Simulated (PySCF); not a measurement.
## CH8GeO4Si

CH8GeO4Si is a molecule drawn to mimic a surface site (built as: C site whose three back bonds go to OSiH3, OGeH3, OH; end group OH), neutral, singlet. The structure, one conformer, was relaxed in the gas phase by PBE0-D3(BJ)/def2-SVP. No frequency run checks that it is a minimum.

SMILES: OC(O)(O[SiH3])[O][GeH3]

| atom | x (Å) | y (Å) | z (Å) |
| --- | --- | --- | --- |
| C1 | 0.327 | -0.646 | 0.423 |
| O2 | 1.123 | 0.218 | 1.151 |
| Si3 | 1.089 | 1.877 | 0.815 |
| O4 | -0.758 | 0.068 | -0.030 |
| Ge5 | -1.681 | -0.542 | -1.467 |
| O6 | 0.977 | -1.164 | -0.679 |
| O7 | -0.017 | -1.711 | 1.230 |
| H8 | 2.284 | 2.400 | 1.536 |
| H9 | 1.227 | 2.142 | -0.644 |
| H10 | -0.132 | 2.535 | 1.358 |
| H11 | -1.881 | -2.056 | -1.326 |
| H12 | -3.004 | 0.225 | -1.341 |
| H13 | -0.932 | -0.160 | -2.750 |
| H14 | 1.568 | -1.860 | -0.366 |
| H15 | -0.202 | -1.351 | 2.106 |

Shieldings: GIAO PBE0/pcSseg-1. Shifts are against computed references at the same level: C TMS (σ 184.4 ppm), H TMS (σ 31.27 ppm), Si TMS (σ 352.0 ppm). Core levels by delta-SCF with SCAN, pcX-2 on the ionised atom and pcseg-1 elsewhere, spin-free X2C; from the vacuum level, for chosen atoms.

(1) Give the NMR and core-level values of the distinct atoms.

(2) Which of O2, O4, O6, O7 holds its core electrons tightest, and by how much against the loosest?

(3) By CAM-B3LYP/def2-SVPD (TDDFT singlets, Tamm-Dancoff triplets, ionisation by delta-SCF), where does absorption start, and what does vertical ionisation take?

Answers

(1) 
```
      atoms   bonded to  σ (ppm)  δ (ppm)  core level (eV)
         C1         4 O     66.1    118.3        1s 296.68
         O2  1 C + 1 Si    216.4        -        1s 538.24
        Si3   1 O + 3 H    391.6    -39.6                -
         O4  1 C + 1 Ge    228.0        -        1s 538.01
        Ge5   1 O + 3 H   1426.0        -                -
         O6   1 C + 1 H    204.9        -        1s 539.33
         O7   1 C + 1 H    199.4        -        1s 539.26
  H8 H9 H10        1 Si    26.56     4.71                -
H11 H12 H13        1 Ge    26.16     5.10                -
        H14         1 O    28.81     2.46                -
        H15         1 O    28.98     2.28                -
```

Values are those of this one static structure, with the three H of a rotating XH3 group averaged; atoms that internal rotation interchanges would show their mean in an NMR spectrum.

(2) O6 (bonded to 1 C + 1 H), by 1.32 eV over O4 (bonded to 1 C + 1 Ge).

(3) The lowest singlet lies at 7.45 eV (f 0.006), the strongest of the first 6 at 8.17 eV (f 0.026), the lowest triplet at 7.08 eV; vertical ionisation takes 10.74 eV.

Shieldings and excitations lack spin-orbit coupling, which matters at and next to atoms heavier than Zn.

The 3 runs behind this took 5.3 min in all, one thread each of Intel Xeon 6975P-C on a shared host, launched as `OMP_NUM_THREADS=1 python cluster_run.py task.json out`.
